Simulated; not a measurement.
trans-NiI2(py)2 (C10H10I2N2Ni), relaxed as a singlet with RKS PBE-D4/def2-SVP, starting from the GFN2-xTB geometry. Force threshold 0.03 eV/Å.

In the def2 sets I takes a core potential; there is no spin–orbit coupling. The restricted singlet is unstable towards broken spin symmetry in Hartree–Fock (as tested in another run); at PBE-D4/def2-SVP this wasn't settled.

Start:

```xyz
25

C    -0.772   -2.621    0.393
C    -1.612   -3.668    0.721
C    -2.908   -3.387    1.126
C    -3.309   -2.062    1.187
C    -2.407   -1.073    0.843
C     2.390    1.071   -0.886
C     3.291    2.058   -1.240
C     2.907    3.385   -1.135
C     1.631    3.671   -0.675
C     0.791    2.626   -0.341
I     0.812    0.088    2.370
I    -0.812   -0.095   -2.362
N    -1.165   -1.350    0.454
N     1.166    1.353   -0.446
Ni    0.000    0.002    0.005
H     0.249   -2.806    0.074
H    -1.252   -4.682    0.657
H    -3.588   -4.182    1.387
H    -4.306   -1.792    1.496
H    -2.690   -0.025    0.879
H     2.658    0.021   -0.957
H     4.272    1.783   -1.592
H     3.586    4.178   -1.405
H     1.286    4.687   -0.576
H    -0.215    2.815    0.022
```

| step | energy (eV) | largest force component (eV/Å) | SCF passes |
| --- | --- | --- | --- |
| 1 | -70723.9646 | 0.777 | 52 |
| 2 | -70724.1325 | 0.260 | 24 |
| 3 | -70724.1500 | 0.069 | 24 |
| 4 | -70724.1505 | 0.048 | 24 |
| 5 | -70724.1514 | 0.004 | 24 |
| 6 | -70724.1515 | 0.005 | 24 |
| 7 | -70724.1517 | 0.005 | 24 |
| 8 | -70724.1523 | 0.031 | 22 |
| 9 (rejected) | -70724.1478 | 0.187 | 29 |
| 10 | -70724.1541 | 0.061 | 22 |
| 11 | -70724.1548 | 0.115 | 21 |
| 12 | -70724.1574 | 0.086 | 24 |
| 13 | -70724.1617 | 0.049 | 23 |
| 14 | -70724.1703 | 0.043 | 22 |
| 15 | -70724.1745 | 0.095 | 23 |
| 16 | -70724.1778 | 0.074 | 23 |
| 17 | -70724.1786 | 0.200 | 26 |
| 18 | -70724.1823 | 0.112 | 23 |
| 19 | -70724.1843 | 0.067 | 23 |
| 20 | -70724.1880 | 0.007 | 23 |

Force components are those of the run's own axes.

End:

Cartesian coordinates in Å:
```
C -0.799 -2.673 0.367
C -1.650 -3.725 0.715
C -2.952 -3.436 1.146
C -3.349 -2.094 1.226
C -2.435 -1.093 0.889
C 2.376 1.099 -1.042
C 3.288 2.100 -1.386
C 2.955 3.441 -1.148
C 1.716 3.726 -0.558
C 0.864 2.673 -0.217
I 0.281 0.549 2.466
I -0.312 -0.587 -2.453
N -1.185 -1.380 0.461
N 1.186 1.381 -0.461
Ni 0.000 0.000 0.000
H 0.219 -2.850 -0.005
H -1.287 -4.759 0.635
H -3.648 -4.246 1.416
H -4.359 -1.813 1.556
H -2.690 -0.027 0.966
H 2.579 0.038 -1.242
H 4.246 1.819 -1.847
H 3.650 4.250 -1.418
H 1.404 4.759 -0.348
H -0.101 2.847 0.279
```

By distances, no bond broke or formed. The bond that changes most is I11–Ni15, from 2.50 to 2.54 Å (atoms count from 1).

The force fell under the threshold at step 5, but the optimiser went on and released 0.037 eV more. No frequencies were taken in this run, so the end may be a saddle point.

It took 68 s on 2 threads of AMD EPYC 7R13 on a shared host and a share (18 GiB) of an NVIDIA H100 80GB HBM3, peak host memory 1 GiB.
